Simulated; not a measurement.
Values are calculated unless marked as measured or tabulated.
Question: Species: Np III. Configuration: [Hg] 5f5 6p5 6d1 (not the ground configuration). Level of theory: scalar-relativistic Kohn-Sham, r2SCAN, spin-polarised, spherical densities, finite nucleus; open shells are filled with parallel spins first (spin-orbit coupling, left out, can overturn this in heavy ions); meta-GGA in the generalised Kohn-Sham scheme; Fermi nuclear charge, rms radius 5.7436 fm (a radial shooting solver on a logarithmic mesh with Libxc functionals). Some entries of the table are withheld. Estimate them.

| orbital | occ. | eigenvalue (hartree) | <1/r> (bohr^-1) | <r^2> (bohr^2) |
|---|---|---|---|---|
| 1s up | 1 | -4379.406 | 125.0 | 0.0002541 |
| 1s down | 1 | -4379.404 | 125.0 | 0.0002541 |
| 2s up | 1 | -823.9940 | 29.49 | 0.003788 |
| 2s down | 1 | -823.9931 | 29.49 | 0.003788 |
| 2p up | 3 | -682.3918 | 24.49 | 0.003405 |
| 2p down | 3 | -682.3900 | 24.49 | 0.003405 |
| 3s up | 1 | -209.6827 | 10.87 | 0.02423 |
| 3s down | 1 | -209.6580 | 10.87 | 0.02423 |
| 3p up | 3 | -170.3358 | 9.467 | 0.02610 |
| 3p down | 3 | -170.3099 | 9.467 | 0.02609 |
| 3d up | 5 | -136.5840 | 8.762 | 0.02178 |
| 3d down | 5 | -136.5638 | 8.763 | 0.02178 |
| 4s up | 1 | -54.42851 | 4.742 | 0.1116 |
| 4s down | 1 | -54.41452 | 4.741 | 0.1116 |
| 4p up | 3 | -41.53241 | 4.169 | 0.1304 |
| 4p down | 3 | -41.52251 | 4.167 | 0.1305 |
| 4d up | 5 | -28.65360 | 3.763 | 0.1424 |
| 4d down | 5 | -28.64167 | 3.762 | 0.1423 |
| 4f up | 7 | -15.10079 | 3.417 | 0.1413 |
| 4f down | 7 | -15.07808 | 3.417 | 0.1411 |
| 5s up | 1 | -12.55878 | 2.130 | 0.4809 |
| 5s down | 1 | -12.48152 | 2.139 | 0.4781 |
| 5p up | 3 | -8.58115 | 1.838 | 0.6117 |
| 5p down | 3 | -8.47539 | 1.847 | 0.6070 |
| 5d up | 5 | -4.38527 | 1.527 | 0.8526 |
| 5d down | 5 | -4.24852 | 1.538 | 0.8435 |
| 6s up | 1 | -2.38959 | 0.9102 | 2.342 |
| 6s down | 1 | -2.22301 | 0.9025 | 2.386 |
| 6p up | 3 | -1.42760 | 0.7280 | 3.514 |
| 6p down | 2 | -1.27993 | 0.7160 | 3.622 |
| 5f up | 5 | -0.64916 | (1) | (2) |
| 7s up | 0 | -0.55613 | 0.3688 | 13.17 |
| 6d up | 1 | -0.54510 | 0.4794 | 7.991 |
| 5f down | 0 | -0.48179 | (3) | (4) |
| 6d down | 0 | -0.42153 | 0.4565 | 9.106 |
| 7p up | 0 | -0.36649 | 0.2815 | 21.83 |

Answer: 
(1) 5f up <1/r> (bohr^-1): 0.9547
(2) 5f up <r^2> (bohr^2): 2.407
(3) 5f down <1/r> (bohr^-1): 0.9515
(4) 5f down <r^2> (bohr^2): 2.532

The run behind this needed 0.38 s on one thread (processor not recorded).
